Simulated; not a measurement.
Reactions of CH6ClFO2Si2, SMILES `O[SiH](F)C[SiH](O)Cl`.

Program: an electronic-structure code. Geometries: PBE0-D4/def2-TZVP. ΔE: electronic, gas phase. CBS: MP2 limit from def2 TZ/QZ plus the TZ coupled-cluster correction, frozen cores. This one scheme is used for every species. DFT in def2-TZVPP. No spin–orbit coupling; open shells (•) take unrestricted orbitals. For Br outer-core shells are correlated without core-valence functions, which leaves a few kJ/mol of doubt a bond. Scalar relativity is left out up to krypton. One conformer a species, not always the lowest.

| reaction | PBE0-D4 (kJ/mol) | MP2/CBS(def2) (kJ/mol) | ωB97M-V (kJ/mol) | CCSD(T)/CBS(def2) (kJ/mol) |
| --- | --- | --- | --- | --- |
| `O[Si@H](Cl)C[Si@@H](O)F` → `O[Si](O)(F)C[SiH2]Cl` | -13 | -11 | -12 | -12 |
| `O[Si@H](Cl)C[Si@@H](O)F` + `O[SiH](O)S` → `O[SiH](O)S[SiH](O)Cl` + `C[SiH](O)F` | -55 | -59 | -50 | -53 |
| `O[Si@H](Cl)C[Si@@H](O)F` + `CBr` → `O[SiH](Cl)Br` + `CC[SiH](O)F` | -78 | -83 | -76 | -79 |
| `O[Si@H](Cl)C[Si@@H](O)F` + `O[SiH2]CCl` → `O[SiH2]C[SiH](O)Cl` + `O[SiH](F)CCl` | -3 | -3 | -3 | -3 |
| `O[Si@H](Cl)C[Si@@H](O)F` + `N[SiH3]` → `O[SiH](F)N[SiH3]` + `C[SiH](O)Cl` | -56 | -63 | -59 | -62 |
| `O[Si@H](Cl)C[Si@@H](O)F` + `O[Si](O)(F)F` → `O[SiH](Cl)O[Si](O)(F)F` + `C[SiH](O)F` | -105 | -111 | -110 | -112 |
| `O[Si@H](Cl)C[Si@@H](O)F` → `O[SiH](F)CCl` + `O[SiH]` | 404 | 420 | 392 | 396 |
| `O[Si@H](Cl)C[Si@@H](O)F` + `BC` → `BC[SiH](O)F` + `C[SiH](O)Cl` | 1 | 0 | 2 | 0 |
| `O[Si@H](Cl)C[Si@@H](O)F` → `[CH2][SiH](O)F`• + `O[SiH]Cl`• | 398 | 431 | 420 | 415 |
| `O[Si@H](Cl)C[Si@@H](O)F` → `OC[SiH](O)F` + `[SiH]Cl` | 441 | 471 | 433 | 441 |

Largest T1 diagnostic: 0.016, for `O[SiH]`.

Wall-clock times of runs on species here (3 to 13 atoms): PBE0-D4/def2-TZVPP single point (23 runs), 0.3 to 13 s each on 2 to 4 threads, plus one NVIDIA H100 GPU for 4 of the runs; PBE0-D4/def2-TZVP vibrational analysis (18 runs), 6 s to 2.9 min each on 2 to 4 threads, plus one NVIDIA H100 GPU for one of the runs. They ran on various AMD EPYC, Arm Neoverse and Intel Xeon processors (where recorded). Some hosts and some GPUs were shared, and the program was a development build.
